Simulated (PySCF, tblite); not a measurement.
Q: Write a Z-matrix for InChI=1S/C2H4ClF/c3-1-2-4/h1-2H2 as optimised with GFN2-xTB.

A: 
Z-matrix in Å and degrees, rows numbered from 1:
```
F 
C   1  1.3716
C   2  1.5212  1  109.12
Cl  3  1.7773  2  109.17  1   179.81
H   2  1.0946  1  107.17  3   120.88
H   2  1.0947  1  107.18  3  -120.83
H   3  1.0903  2  110.83  1    60.99
H   3  1.0903  2  110.86  1   -61.34
```

The 4 heavy atoms lie in one plane (0.001 Å rms).

Structure optimised with GFN2-xTB, isolated species.

Point group: Cs (tolerance 0.08 Å). Not checked by GFN2-xTB frequencies. One conformer, not necessarily the lowest (F1–C2–C3–Cl4 180°).

The numbers are calculated, not measured.

---

Problem. What does the GFN2-xTB structure of chlorotrifluoromethane, `FC(F)(F)Cl` look like in three dimensions?

Solution. 
```xyz
5
CClF3 angstrom
F     -0.4932   -0.8065   -0.9667
C     -0.0723    0.0063   -0.0122
F     -0.4074    1.2419   -0.3438
F     -0.7032   -0.3074    1.1069
Cl     1.6847   -0.1316    0.1987
```

Any rigid rotation of these coordinates is as good. Atoms count from 1 in this order. All 3 C–F bonds measure 1.322 Å.

Bonds between heavy atoms (Å): F1–C2 1.322, C2–F3 1.322, C2–F4 1.322, C2–Cl5 1.775.

Computed geometry: GFN2-xTB, gas phase.

Point group: C3v (tolerance 0.08 Å). Its GFN2-xTB frequencies are all real (lowest 301 cm⁻¹).

---

**Question.** Write a Z-matrix for `SC=[Se]` as optimised with PBE0-D3(BJ)/def2-SVP.

**Answer.** 
Z-matrix in Å and degrees, rows numbered from 1:
```
S 
C   1  1.7180
Se  2  1.7622  1  129.39
H   1  1.3553  2   96.50  3     0.10
H   2  1.1005  1  110.04  3   179.80
```

Theory: PBE0-D3(BJ)/def2-SVP geometry optimisation, gas phase in PySCF.

Point group: Cs (every atom within 0.08 Å of its image). No PBE0-D3(BJ)/def2-SVP frequencies stand behind this structure, so it isn't proved a minimum. The numbers are those of one conformer (H–S1–C2–Se3 0°).

---

What does the PBE0-D3(BJ)/def2-SVP structure of `C#CBBr` look like in three dimensions?

```
atom  x, y, z in Å
C1     1.662   -0.058   -0.029
C2     0.447    0.045   -0.003
B3    -1.054    0.198    0.027
Br4   -2.172   -1.332   -0.141
H5     2.733   -0.151   -0.052
H6    -1.592    1.266    0.154
```

Orientation and origin are arbitrary. Atoms count from 1 in this order. The 4 heavy atoms lie in one plane (0.001 Å rms). B3 (three-coordinate boron) is planar (angles 122.5°, 120.1° and 117.4°, sum 360.0°, 0.00 Å off the plane of its three neighbours).

Bonds between heavy atoms (Å): C1≡C2 1.219, C2–B3 1.509, B3–Br4 1.902.

The calculation used PBE0-D3(BJ)/def2-SVP geometry optimisation, gas phase (PySCF).

Point group: Cs (every atom within 0.08 Å of its image). Whether it is a minimum is left open (no frequencies).

Timing: 4 of the runs behind this (PySCF; inputs of 5 to 8 atoms) took 4.8 to 29 s of wall time each, on one thread of Arm Neoverse N1 (where recorded). Some hosts were shared, so the times are rough.
